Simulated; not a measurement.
Input (RPA@PBE/def2-QZVPP): A basis named .json is the Basis Set Exchange file of that set.

Input:
```yaml
crystal:
  periodic: [false, false, false]
  atoms:
    - {symbol: Ca, position_ang: [0.08875885, -1.41844700, -0.20576368]}
    - {symbol: Cl, position_ang: [0.91081076, 1.02699086, -0.79132355]}
    - {symbol: Cl, position_ang: [-1.01523293, 0.64177031, 1.03339847]}
basis:
  gaussian:
    orbitals: def2-QZVPP.json
hamiltonian:
  xc: pbe
magnetization: {spin_polarized: true, initial_magnetization: 2}
correlation: {method: rpa, electrons: outside_noble_gas}
```

Output:

```
WARN dft: RAYON_NUM_THREADS=1 ignored (pool sized by the plan → 1); use --threads N
Functional definition: PBE
integrals: 0.47 GiB planned
1264 factors; integrals over basis functions are off by at most 1.0e-3 eV
mean field: 0.97 GiB planned
mean field evaluation 1: about -43469.3903 eV, gradient 1.2e1 eV
mean field evaluation 2: about -43469.3891 eV, gradient 1.2e1 eV
mean field evaluation 4: about -43470.2710 eV, gradient 1.9e0 eV
mean field evaluation 8: about -43470.2878 eV, gradient 1.3e-1 eV
mean field evaluation 16: about -43470.2879 eV, gradient 2.5e-4 eV
mean field evaluation 32: about -43468.5203 eV, gradient 4.6e-1 eV
mean field evaluation 64: about -43469.0728 eV, gradient 7.2e-1 eV
mean field evaluation 96: about -43468.5226 eV, gradient 4.6e-1 eV
mean field evaluation 128: about -43466.8397 eV, gradient 1.7e1 eV
mean field -43470.28786277 eV, -1597.5036137375 hartree, gradient 2.4e-6 eV, S^2 2.002439; 10 other end points of the search recorded, 0 dependent functions left out
19 core orbitals not correlated
reference -43424.70771532 eV, -1595.8285742139 hartree; 9, 7 occupied and 182, 184 virtual orbitals, 1264 factors
Total energy: -43445.44701174 eV, -1596.5907292999 hartree
```
